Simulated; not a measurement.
Reaction (ligand exchange at a B–C bond): `CCB(N)Br` + HBr → `NB(Br)Br` + `CC`

Calculated with an electronic-structure code (gas phase, PBE0-D4/def2-TZVP geometries, no zero-point term in ΔE). CCSD(T)/CBS is the MP2 limit (def2-TZVPP, def2-QZVPP) plus CCSD(T) − MP2 in def2-TZVPP, frozen cores. This one scheme is used for every species. Functionals use def2-TZVPP. B3LYP here is the variant with VWN-RPA as its local correlation; programs differ in this. For Br outer-core shells are correlated without core-valence functions, which leaves a few kJ/mol of doubt a bond. Scalar relativity is left out up to krypton. Each species was taken in one conformer, which may not be the lowest.

(1) Is it downhill or uphill in electronic energy at CCSD(T)/CBS, and by how much? (Best estimate.)

(2) What do these levels give: PBE-D4, r2SCAN-D4, B3LYP-D4, BHLYP-D4, B2PLYP, revPBE? (An estimate is asked.)

(3) What do rigid-rotor, harmonic-oscillator terms from PBE0-D4/def2-TZVP frequencies (298.15 K, 1 bar) make of the CCSD(T)/CBS value? (Best estimate.)

Largest T1 diagnostic among the species: 0.009.

Answers

(1) The calculation gave: Downhill: ΔE = -67.1 kJ/mol.

(2) Computed: PBE-D4 -68.6, r2SCAN-D4 -70.1, B3LYP-D4 -67.7, BHLYP-D4 -68.3, B2PLYP -70.9, revPBE -74.2 kJ/mol.

(3) The program gave: ΔZPE = +9.0 kJ/mol, ΔH = -59.9 kJ/mol, ΔS = -4 J/(mol·K), ΔG = -58.7 kJ/mol.

The D4 term adds +3.1 kJ/mol with B3LYP and +2.2 kJ/mol with PBE0; it sums over pairs of atoms, weighted by their polarisabilities, and B3LYP, whose exchange is more repulsive, gets the larger term. Leaving LDA and LC-ωPBE aside and taking each functional with its dispersion term where it has one, the values, not all of them listed here, spread over 6.3 kJ/mol, from B2PLYP to CAM-B3LYP-D4. LDA lies +8.4 kJ/mol from PBE without D4.

Wall times of runs on species here (2 to 12 atoms): PBE-D4/def2-TZVPP single point (4 runs), 0.55 to 3.2 s each on 2 to 4 threads; CAM-B3LYP-D4/def2-TZVPP single point (4 runs), 0.53 to 4.8 s each on 2 to 4 threads; PBE0-D4/def2-TZVP relaxation (4 runs), 2.5 to 35 s each on 2 to 4 threads; CCSD(T)/def2-QZVPP single point (2 runs), 6.5 s to 4.8 min each on 2 threads. They ran on various AMD EPYC, Arm Neoverse and Intel Xeon processors (where recorded). Some hosts were shared, so the times are rough. The program was a development build.
